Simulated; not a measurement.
A made-up structure of CH$_{3}$LiNSi, doublet:

```csv
atom,x (Å),y (Å),z (Å)
Li1,-0.8788,-2.9864,1.9093
N2,-0.3613,1.1707,-0.6702
Si3,0.5343,-0.1975,0.0606
C4,-0.1011,-1.4225,0.8746
H5,1.9961,-0.0305,-0.2034
H6,-1.3762,1.2493,-0.6048
H7,0.1028,1.9233,-1.1788
```

It is relaxed with PBE-D4/def2-SVP and then PBE0-D4/def2-TZVP. Atoms count as bonded within 1.22 times the sum of their covalent radii (H–H: 0.88 Å). The end point is not checked to be a true minimum.

(1) Does its bonding change? (Judge from chemistry; the calculation decides.)

Results:

(1) By the calculation: No: no bond forms or breaks.

Where it ends: The first stage lowers the energy by 0.48 eV in 15 steps. It ends as CH₃LiNSi ([Li][C][SiH][NH2]):
| atom | x (Å) | y (Å) | z (Å) |
| --- | --- | --- | --- |
| Li1 | -0.7544 | -2.9862 | 1.8947 |
| N2 | -0.3255 | 1.1594 | -0.6639 |
| Si3 | 0.4556 | -0.1764 | 0.0573 |
| C4 | -0.2142 | -1.4867 | 0.9259 |
| H5 | 1.9043 | 0.0208 | -0.2249 |
| H6 | -1.3204 | 1.2975 | -0.6412 |
| H7 | 0.1706 | 1.8780 | -1.1606 |

Labels in which every atom is bracketed show which atoms are joined, not bond orders.

For scale, one of the runs: PBE0-D4/def2-TZVP relaxation, 131 basis functions, launched by `dft run in.yaml --threads 2 --pin off --events-out ev --progress --plain --max-ram 4352MiB`. The run took about 51 s on 2 CPU threads of an Arm Neoverse V2 (shared host).
